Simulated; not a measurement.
Computed with an electronic-structure code on PBE0-D4/def2-TZVP structures; ΔE is electronic, products minus reactants. CCSD(T)/CBS adds triple-zeta CCSD(T) − MP2 to the extrapolated MP2 energy (def2 sets, frozen cores). This one scheme is used for every species. Functionals use def2-TZVPP. One conformer a species, not always the lowest.

Reaction (ligand exchange at the Al–C bond): `CC[CH](F)[AlH2]` + `C=N` → `C=[N][AlH2]` + `CCCF`

**Question.** Is it downhill or uphill in electronic energy at CCSD(T)/CBS, and by how much? (An estimate is asked.)

**Answer.** Computed: Downhill: ΔE = -1.17 eV.

**Question.** What do these levels give: r2SCAN-D4, ωB97X-V, B2PLYP, PBE, PBE0, MP2/def2-TZVPP, SCS-MP2/def2-TZVPP, CCSD(T)/def2-TZVPP, HF/def2-QZVPP, SCS-MP2/def2-QZVPP, MP2/CBS(def2), CCSD/CBS(def2)? (Estimate.)

**Answer.** The program gave: r2SCAN-D4 -1.25, ωB97X-V -1.18, B2PLYP -1.26, PBE -1.18, PBE0 -1.20, MP2/def2-TZVPP -1.24, SCS-MP2/def2-TZVPP -1.24, CCSD(T)/def2-TZVPP -1.19, HF/def2-QZVPP -1.34, SCS-MP2/def2-QZVPP -1.24, MP2/CBS(def2) -1.23, CCSD/CBS(def2) -1.19 eV.

Largest T1 diagnostic among the species: 0.015.

In def2-TZVPP, CCSD(T) changes the Hartree–Fock value by +0.15 eV (the triples alone add +0.02 eV) and MP2 changes it by +0.09 eV. The D4 term adds +0.03 eV with B3LYP and +0.02 eV with PBE0; it sums over pairs of atoms, weighted by their polarisabilities, and B3LYP, whose exchange is more repulsive, gets the larger term.

B3LYP here is the variant with VWN-RPA as its local correlation; programs differ in this.

Wall times of runs on species here (5 to 13 atoms): PBE0-D4/def2-TZVPP single point (4 runs), 0.8 to 3.3 s each on 2 to 4 threads; wB97X-V/def2-TZVPP single point (4 runs), 3 to 8.5 s each on 2 to 4 threads; CCSD(T)/def2-QZVPP single point, 21 s on 2 threads; PBE0-D4/def2-TZVP vibrational analysis (3 runs), 11 to 71 s each on 2 to 4 threads. They ran on Arm Neoverse V1 or Intel Xeon Platinum 8175M (where recorded). Some hosts were shared, so the times are rough. The program was a development build.
